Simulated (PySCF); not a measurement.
Work out the structure from these simulated measurements.

Formula: C2H6BN.

* 13C NMR: chemical shifts (computed TMS as zero) by class: 103.5 (1 C), 2.8 (1 C) ppm [GIAO KT3/pcSseg-2]
* 1H NMR: chemical shifts (computed TMS as zero) by class: 2.17 (3 H), 2.14 (3 H) ppm [GIAO KT3/pcSseg-2]
* Dipole: 6.97 D [KT3/pcSseg-2]
* Rotational structure: rotational constants A, B, C: 68.124, 3.470, 3.470 GHz [PBE0-D3(BJ)/def2-SVP]
* XPS: B1s 193.9, C1s 293.0, C1s 293.3, N1s 406.9 eV [ΔSCF SCAN, pcX-2 on the ionised atom, pcseg-1 elsewhere, spin-free X2C]
* Couplings: largest of the computed one-bond spin–spin couplings (means over like bonds): 13C–1H +144.5 (×3), 11B–1H +114.1 (×3), 13C–13C +77.5, 15N–13C -54.3, 15N–11B -9.4 Hz [B3LYP/pcJ-1, spin–dipole term left out for some pairs]
* NMR, other nuclei: isotropic shieldings of nuclei other than C and H, by class: 134 (1 B), 37 (1 N) ppm [GIAO KT3/pcSseg-2]

Gas-phase values; electronic properties from PySCF, density fitting. Levels stand in brackets. Isolated species at its PBE0-D3(BJ)/def2-SVP geometry, gas phase. Each NMR value is the plain mean over a class of atoms that symmetry, rotation or inversion makes alike.

Question: What is the compound? Reason from the data.

Answer: Numbering: `[BH3-:1][N+:2]#[C:3][CH3:4]`. 2 carbons fall into 2 classes; from least to most shielded: triply bonded carbon [C3] (103.5 ppm), methyl carbon [C4] (2.8 ppm). Hydrogen classes from least to most shielded: 3 H on a methyl carbon, C4 (2.17 ppm), 3 H on a four-coordinate boron, B1 (2.14 ppm). The other shieldings belong to: 134 ppm, four-coordinate boron [B1]; 37 ppm, nitrogen bonded to B and C [N2]. The couplings run between: +144.5 Hz, methyl carbon [C4] and its hydrogen (with 2 like pairs); +114.1 Hz, four-coordinate boron [B1] and its hydrogen (with 2 like pairs); +77.5 Hz, triply bonded carbon [C3] and methyl carbon [C4]; -54.3 Hz, nitrogen bonded to B and C [N2] and triply bonded carbon [C3]; -9.4 Hz, nitrogen bonded to B and C [N2] and four-coordinate boron [B1]. The core levels belong to: B1s 193.9 eV, four-coordinate boron [B1]; C1s 293.0 eV, triply bonded carbon [C3]; C1s 293.3 eV, methyl carbon [C4]; N1s 406.9 eV, nitrogen bonded to B and C [N2]. The hole state at 406.9 eV has ⟨S²⟩ = 0.83 against 0.75, so that value is less sure. The hole state at 293.0 eV has ⟨S²⟩ = 0.84 against 0.75, so that value is less sure. The optimised geometry has point group C3v and is a prolate symmetric top. Structure: `[BH3-][N+]#CC`. Computed isomers that give other values at the same levels: `BN1CC1` (rotational constant A: 19.614 GHz; this holds for the one conformer computed); `C=CBN` (rotational constant A: 38.873 GHz; this holds for the one conformer computed); `[H]B([H])([H])<-[C-]#[N+]C` (core binding energies: B1s 193.6, C1s 293.1, C1s 293.7, N1s 406.8 eV). The assignments are read from this structure; whether some other isomer fits the data as well wasn't checked.

Timing: 7 timed runs behind this (inputs of 10 atoms) took 8.7 to 37 s of wall time each (median 20 s), on one thread of Arm Neoverse N1 or Arm Neoverse V2 (where recorded). Among them: PBE0-D3(BJ)/def2-SVP geometry optimisation (3 runs), 8.7 to 23 s each; B3LYP/pcJ-1 indirect spin-spin coupling, 20 s; KT3/pcSseg-2 NMR shielding, 37 s. The times give a sense of scale, and aren't a controlled comparison. Some hosts were shared, so the times are rough.
